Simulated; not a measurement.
Values are calculated unless marked as measured or tabulated.
Rf5+, configuration [Rn] 5f13. Code: a radial shooting solver on a logarithmic mesh with Libxc functionals. Model: scalar-relativistic Kohn-Sham, PBEsol, spin-unpolarised, spherical densities, finite nucleus; Fermi nuclear charge, rms radius 5.95 fm (estimated from 0.836 A^(1/3) + 0.57 fm).

Normalised radial functions P(r) = r R(r), r in bohr:

| r | 5s | 5p | 6d |
|---|---|---|---|
| 0.0005614 | 0.1688 | 0.0039 | 0.0000 |
| 0.0008929 | 0.2194 | 0.0081 | 0.0000 |
| 0.001409 | 0.2749 | 0.0163 | 0.0000 |
| 0.002223 | 0.3275 | 0.0327 | 0.0001 |
| 0.003535 | 0.3571 | 0.0653 | 0.0005 |
| 0.005577 | 0.3257 | 0.1248 | 0.0016 |
| 0.00887 | 0.1795 | 0.2274 | 0.0051 |
| 0.014 | -0.1044 | 0.3672 | 0.0152 |
| 0.02226 | -0.4357 | 0.4807 | 0.0423 |
| 0.03512 | -0.4660 | 0.3754 | 0.0990 |
| 0.05541 | 0.1237 | -0.1294 | 0.1763 |
| 0.08812 | 0.7273 | -0.6546 | 0.1778 |
| 0.139 | -0.0953 | -0.0985 | -0.0397 |
| 0.2211 | -1.0003 | 0.9271 | -0.2706 |
| 0.3489 | 0.6862 | -0.1652 | 0.0334 |
| 0.5549 | 1.6358 | -1.5685 | 0.4082 |
| 0.8754 | 0.5206 | -0.7970 | -0.1015 |
| 1.381 | 0.0336 | -0.0967 | -0.7789 |
| 2.197 | 0.0002 | -0.0019 | -0.6917 |
| 3.466 | 0.0000 | 0.0000 | -0.2104 |
| 5.512 | 0.0000 | 0.0000 | -0.0139 |

5s: eigenvalue -583.43 eV, 4 radial nodes at r = 0.0121, 0.0517, 0.135, 0.304 bohr, <r> = 0.525 bohr, 90 % of the charge inside 0.739 bohr. 5p: eigenvalue -395.95 eV, 3 radial nodes at r = 0.0506, 0.144, 0.336 bohr, <r> = 0.599 bohr, 90 % of the charge inside 0.850 bohr. 6d (empty): eigenvalue -49.344 eV, 3 radial nodes at r = 0.131, 0.339, 0.827 bohr, <r> = 1.88 bohr, 90 % of the charge inside 2.72 bohr.

Run time: the calculation behind this needed 0.25 s (wall time) on one thread (processor not recorded).
